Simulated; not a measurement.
Coupled-cluster diagnostics for NbSe₂.

Geometry of the doublet (r2SCAN-D4/def2-TZVP):

```xyz
3

Nb    0.2646   -0.8130    1.1576
Se    0.8575    0.0250   -1.0734
Se   -1.1222    0.7880   -0.0842
```

In the def2 sets Nb takes a core potential; there is no spin–orbit coupling. Correlated methods freeze 18 core orbitals; core or outer-core shells of Nb, Se are correlated, in sets that lack core-valence functions. The structure comes from a short search, and lower isomers may exist.

Geometry of the charge 0 quartet (r2SCAN-D4/def2-TZVP):

```xyz
3

Nb    0.4779   -0.1141    1.3767
Se    0.6509   -0.6024   -1.0521
Se   -1.1289    0.7164   -0.3246
```

Q: Estimate the CCSD(T) correlation energy, the shares of MP2 and (T), T1 and the reference's ⟨S²⟩ for: charge 0, quartet, own geometry in def2-TZVP; and the rough time on 2 threads of Arm Neoverse V2 on a shared host.

A: 
```csv
state,basis,correlation (eV),MP2 share (%),(T) share (%),T1,⟨S²⟩ (pure),wall time
"charge 0, quartet, own geometry",def2-TZVP,-23.588,95.2,4.7,0.035,3.85 (3.75),71 s
```
Customary marks for T1 are 0.02 (closed shells), 0.045 (open shells) and about 0.05 (3d metals). T1 exceeds 0.02 in 1 of 1 rows and 0.045 in 0; the higher it lies, the less the single-reference result can be trusted.
